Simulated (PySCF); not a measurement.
H₄Ge, charge +1, doublet, at a GFN2-xTB geometry (a state made from the parent by changing its charge; the spin is typed, not shown lowest); BLYP/6-31G, TDA in PySCF.

Starting point, a job that works:

The PySCF input:
```python
from pyscf import gto, scf, dft, tdscf

mol = gto.Mole()
mol.atom = '''
    Ge   -0.00000000   -0.00000000   -0.00000000
    H    -0.69478601   -0.61996210   -1.21813489
    H     0.64356568   -0.62055059    1.24566183
    H    -1.20493052    0.68589791    0.65469055
    H     1.25615085    0.55461478   -0.68221749
'''
mol.basis = '6-31g'
mol.charge = 1
mol.spin = 1
mol.verbose = 4
mol.build()

mf = dft.UKS(mol)
mf.xc = 'blyp'
mf.kernel()
td = mf.TDA()
td.nstates = 5
td.kernel()
td.analyze()
```

It converges to -2078.64426 Eh.

Edit:
```diff
 td.nstates = 5
+td.analyze()
 td.kernel()
-td.analyze()
```

Task: What does the program do after this edit?

Result: td.analyze() was called ahead of td.kernel(). The run stops with an error: `TypeError: unsupported operand type(s) for *: 'NoneType' and 'float'`.

Edit:
```diff
 mf.xc = 'blyp'
+mf.max_cycle = 2
 mf.kernel()
```

Task: What happens when this is run?

Result: The response ran on an unconverged SCF. The run doesn't converge: `WARN: Ground state SCF is not converged`.

Edit:
```diff
 '''
-mol.basis = '6-31g'
+mol.basis = 'sto-3g'
 mol.charge = 1
```

Task: What happens when this is run?

Result: A minimal basis was used for excited states. The run ends without an error and gives excitation energies of 2.09, 2.09, 2.60, 2.66, 3.83 eV, where the correct input gives 2.32, 2.32, 7.36, 7.89, 8.13 eV.
